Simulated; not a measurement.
GaCNCl₂⁺, that is GaCl2(CN) with one electron fewer. Charge 1, multiplicity 2. Geometry PBE-D4/def2-SVP, that of the neutral singlet; atoms count from 1.

Cartesian coordinates in Å:
```
Ga -0.306 0.244 0.425
Cl 0.002 2.295 0.923
Cl -1.747 -0.904 1.499
C 0.714 -0.569 -0.992
N 1.337 -1.065 -1.855
```

(1) Estimate the Mulliken populations from the PBE0/def2-TZVP orbitals of the program.

(2) Where does the spin sit?

(3) And the Mayer bond orders between bonded heavy atoms (over 0.3)?

Answers

(1) 
```json
{"atom": "Ga1", "charge (e)": "0.72", "spin (α − β)": "-0.05"}
{"atom": "Cl2", "charge (e)": "0.14", "spin (α − β)": "0.42"}
{"atom": "Cl3", "charge (e)": "0.14", "spin (α − β)": "0.42"}
{"atom": "C4", "charge (e)": "-0.10", "spin (α − β)": "0.05"}
{"atom": "N5", "charge (e)": "0.10", "spin (α − β)": "0.16"}
```
Mulliken values and Mayer orders depend strongly on the basis.

(2) Summed by element: Ga -0.05, Cl 0.84, C 0.05, N 0.16, of 1 unpaired in all. Largest on single atoms: Cl2 0.42, Cl3 0.42, N5 0.16.

(3) Ga1–Cl2 1.08 (2.13 Å); Ga1–Cl3 1.08 (2.13 Å); Ga1–C4 0.96 (1.93 Å); C4–N5 2.68 (1.17 Å).
